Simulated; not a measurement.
Pa12+, 79 electrons, occupied as [Xe] 4f14 5d10 6s1.

Method: Dirac Kohn-Sham, PBE, spin-unpolarised, spherical densities, finite nucleus; Fermi nuclear charge, rms radius 5.6995 fm; computed with a radial shooting solver on a logarithmic mesh with Libxc functionals.

Energy parts (eV):
part                       energy
total                  -741533.00
kinetic                 901837.99
electron-nucleus      -1893557.18
Hartree                 262775.58
exchange-correlation    -12589.40

Orbitals (lengths in bohr, moments of r in powers of bohr; r(max) is where P^2 peaks; r(90%) holds 90 % of the orbital's charge):
orbital  occ.  eigenvalue (eV)  r(90%)      <r^2>  <1/r>    r(max)
1s1/2       2        -112811.7  0.0257  0.0002703  120.1  0.008290
2s1/2       2        -21130.21  0.0909   0.003988  30.30   0.04938
2p1/2       2        -20394.09  0.0788   0.002751  30.28   0.03532
2p3/2       4        -16768.91  0.0922   0.003918  22.50   0.04413
3s1/2       2        -5448.255   0.221    0.02578  11.04    0.1393
3p1/2       2        -5109.267   0.213    0.02317  10.96    0.1290
3p3/2       4        -4276.419   0.238    0.02931  8.903    0.1465
3d3/2       4        -3730.095   0.213    0.02203  8.806    0.1128
3d5/2       6        -3560.081   0.220    0.02366  8.387    0.1174
4s1/2       2        -1510.881   0.467     0.1199  4.733    0.3102
4p1/2       2        -1357.800   0.470     0.1196  4.626    0.3061
4p3/2       4        -1141.637   0.520     0.1474  3.920    0.3402
4d3/2       4        -895.2066   0.530     0.1473  3.739    0.3282
4d5/2       6        -855.2764   0.545     0.1561  3.592    0.3380
4f5/2       6        -531.8542   0.557     0.1509  3.322    0.2884
4f7/2       8        -521.5360   0.565     0.1553  3.267    0.2927
5s1/2       2        -468.0604   0.957     0.5145  2.102    0.6460
5p1/2       2        -408.6546    1.00     0.5577  1.996    0.6649
5p3/2       4        -357.1565    1.10     0.6797  1.742    0.7350
5d3/2       4        -268.4544    1.24     0.8353  1.543    0.7928
5d5/2       6        -260.4378    1.27     0.8807  1.493    0.8148
6s1/2       1        -199.2369    1.85      1.976  1.017     1.296

The highest occupied level is 6s1/2 at -199.24 eV. The density falls to 0.001 e/bohr^3 at r = 2.34 bohr.

Timing: the calculation behind this took 0.17 s of wall time on one thread (processor not recorded).
